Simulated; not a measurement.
Consider the ligand exchange at a Zn–C bond: `[SiH3][CH2][ZnH]` + H–F → `[F][ZnH]` + `C[SiH3]`.

Program: an electronic-structure code. Geometries: PBE0-D4/def2-TZVP. ΔE: electronic, gas phase. CCSD(T)/CBS adds triple-zeta CCSD(T) − MP2 to the extrapolated MP2 energy (def2 sets, frozen cores). This one scheme is used for every species. Functionals use def2-TZVPP. Scalar relativity is left out up to krypton.

Is it downhill or uphill in electronic energy at CCSD(T)/CBS, and by how much? (Estimate.)

The calculation gave: Downhill: ΔE = -21.6 kcal/mol.

What do these levels give: r2SCAN-D4, revPBE, CAM-B3LYP, HF/def2-SVP, MP2/def2-TZVPP, SCS-MP2/def2-TZVPP? (An estimate is asked.)

The calculation gave: r2SCAN-D4 -23.4, revPBE -23.2, CAM-B3LYP -25.6, HF/def2-SVP -27.0, MP2/def2-TZVPP -19.6, SCS-MP2/def2-TZVPP -21.8 kcal/mol.

What do rigid-rotor, harmonic-oscillator terms from PBE0-D4/def2-TZVP frequencies (298.15 K, 1 bar) make of the CCSD(T)/CBS value? (Best estimate.)

The program gave: ΔZPE = +1.6 kcal/mol, ΔH = -20.6 kcal/mol, ΔS = -5 J/(mol·K), ΔG = -20.3 kcal/mol.

Largest T1 diagnostic among the species: 0.018.

From r2SCAN to r2SCAN0 (25 % exact exchange), in def2-TZVPP and without D4, ΔE moves by +1.0 kcal/mol. The D4 term adds +1.8 kcal/mol with B3LYP and +0.9 kcal/mol with PBE0; it sums over pairs of atoms, weighted by their polarisabilities, and B3LYP, whose exchange is more repulsive, gets the larger term.

B3LYP here is the variant with VWN-RPA as its local correlation; programs differ in this.

Wall-clock times of runs on species here (2 to 9 atoms): CCSD(T)/def2-SVP single point (2 runs), 0.15 to 0.35 s each; r2SCAN-D4/def2-TZVPP single point (4 runs), 0.5 to 2.7 s each; CCSD(T)/def2-TZVPP single point (2 runs), 0.25 to 3.9 s each; PBE0-D4/def2-TZVP vibrational analysis (4 runs), 1.2 to 62 s each. They ran on 2 to 4 threads of various AMD EPYC, Arm Neoverse and Intel Xeon processors (where recorded). Some hosts were shared, and the program was a development build.
